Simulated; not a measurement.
`F[SiH2][NH][AlH2]` and `F[SiH2]NC[SiH3]` differ in one atom or group.

PBE0-D4/def2-TZVP geometries, multiplicity 1. Each molecule was computed in one conformer, which needn't be the lowest.

| property | `F[SiH2][NH][AlH2]` |
| --- | --- |
| HOMO energy (ωB97M-V/def2-TZVPP) / eV | -10.82 |
| LUMO energy (PBE0/def2-TZVPP) / eV | -1.14 |
| HOMO–LUMO gap (ωB97M-V/def2-TZVPP) / eV | 11.27 |
| size of the dipole moment (ωB97M-V/def2-TZVPP) / D | 1.74 |
| HOMO–LUMO gap (PBE/def2-TZVPP) / eV | 5.21 |
| LUMO energy (B3LYP/def2-TZVPP) / eV | -1.35 |

Task: What does the change do to each property? (An estimate is asked.)

Result: the program gave:
| property | `F[SiH2]NC[SiH3]` | shift |
| --- | --- | --- |
| HOMO energy (ωB97M-V/def2-TZVPP) / eV | -9.84 | 0.98 |
| LUMO energy (PBE0/def2-TZVPP) / eV | 0.23 | 1.37 |
| HOMO–LUMO gap (ωB97M-V/def2-TZVPP) / eV | 11.63 | 0.36 |
| size of the dipole moment (ωB97M-V/def2-TZVPP) / D | 2.16 | 0.42 |
| HOMO–LUMO gap (PBE/def2-TZVPP) / eV | 5.50 | 0.29 |
| LUMO energy (B3LYP/def2-TZVPP) / eV | 0.00 | 1.35 |

With PBE0 the HOMO rises by 0.98 eV and the LUMO rises by 1.37 eV, so the gap widens by about 0.39 eV. PBE moves the HOMO by 1.01 eV and ωB97M-V by 0.98 eV. Dipoles are sizes alone; their direction can turn.

B3LYP here is the variant with VWN-RPA as its local correlation; programs differ in this.

Positive LUMOs are unbound, so they and the gaps depend on the basis.

Wall-clock times of runs on species here (9 to 13 atoms): PBE0-D4/def2-TZVPP single point (2 runs), 2.2 to 2.9 s each on 2 to 4 threads; wB97M-V/def2-TZVPP single point (2 runs), 7 to 12 s each on 2 to 4 threads; PBE0-D4/def2-TZVP relaxation (2 runs), 19 to 21 s each on 2 to 4 threads; PBE0-D4/def2-TZVP vibrational analysis, 1.7 min on 2 threads. They ran on Arm Neoverse V2 or Intel Xeon 6975P-C. The hosts were shared, and the program was a development build.
